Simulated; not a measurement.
Results of a calculation; reference values are marked as such.
Q: Orbital eigenvalues (eV) of neutral francium, [Rn] 7s1, of relativity; Dirac values are averaged over j with weights 2j + 1. Spin-unpolarised spherical Kohn-Sham, PBE, point nucleus unless stated (finite: rms radius 5.6951 fm), a radial shooting solver on a logarithmic mesh with Libxc functionals. A level marked "c x" has the speed of light scaled by that factor.

| shell | non-rel. |
|---|---|
| 4s | -895.51 |
| 4p | -780.33 |
| 4d | -566.54 |
| 4f | -273.19 |
| 5s | -177.31 |
| 5p | -135.41 |
| 5d | -64.201 |
| 6s | -22.751 |
| 6p | -12.593 |
| 7s | -1.9479 |
| 7p (empty) | -0.79583 |
| 6d (empty) | -0.79471 |

Give the values at the level "Dirac, c x 100".

A: 
shell       Dirac, c x 100  change of magnitude (%)
4s                 -895.53                    0.00
4p                 -780.33                    0.00
4d                 -566.54                    0.00
4f                 -273.19                    0.00
5s                 -177.31                    0.00
5p                 -135.41                    0.00
5d                 -64.200                    0.00
6s                 -22.751                    0.00
6p                 -12.593                    0.00
7s                 -1.9479                    0.00
7p (empty)        -0.79582                    0.00
6d (empty)        -0.79465                    -0.01

Cost: of two timed runs behind this, the shorter needed 0.34 s of wall time and the longer 0.44 s, on one thread (processor not recorded).
